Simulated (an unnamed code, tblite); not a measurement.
(arene)W(CO)3: gap (eV) at several levels, gas phase, relaxed structures; the unnamed code, xTB through tblite. Core potentials for W in the def2 sets, no spin–orbit coupling. Singlets are spin-restricted. Names give formal oxidation states. The structures are stationary points that may keep the symmetry of their start.

```json
{"species": "W(C6H5Cl)(CO)3 (C9H5ClO3W)", "state": "singlet", "geometry": "r2SCAN-D4/def2-SVP", "GFN1-xTB": "2.65", "GFN2-xTB": "2.25", "PBE-D4/def2-TZVP": "2.78", "r2SCAN-D4/def2-TZVP": "3.00", "PBE0-D4/def2-TZVP": "4.38"}
{"species": "W(C6H5CF3)(CO)3 (C10H5F3O3W)", "state": "singlet", "geometry": "PBE-D4/def2-SVP", "GFN1-xTB": "2.46", "GFN2-xTB": "2.06", "PBE-D4/def2-TZVP": "2.66", "r2SCAN-D4/def2-TZVP": "2.89", "PBE0-D4/def2-TZVP": "4.25"}
{"species": "W(C6H5NMe2)(CO)3 (C11H11NO3W)", "state": "singlet", "geometry": "PBE-D4/def2-SVP", "GFN1-xTB": "2.66", "GFN2-xTB": "2.22", "PBE-D4/def2-TZVP": "2.59", "r2SCAN-D4/def2-TZVP": "2.80", "PBE0-D4/def2-TZVP": "4.18"}
```

Q: Estimate the column for PBE-D4/def2-SVP.

A: W(C6H5Cl)(CO)3 (C9H5ClO3W) 2.80; W(C6H5CF3)(CO)3 (C10H5F3O3W) 2.70; W(C6H5NMe2)(CO)3 (C11H11NO3W) 2.60.

Over the 3 species that have every level, the mean is 2.59 at GFN1-xTB, 2.18 at GFN2-xTB, 2.70 at PBE-D4/def2-SVP, 2.67 at PBE-D4/def2-TZVP, 2.89 at r2SCAN-D4/def2-TZVP, 4.27 at PBE0-D4/def2-TZVP. Orbital gaps grow with the share of exact exchange and aren't one observable across functionals.
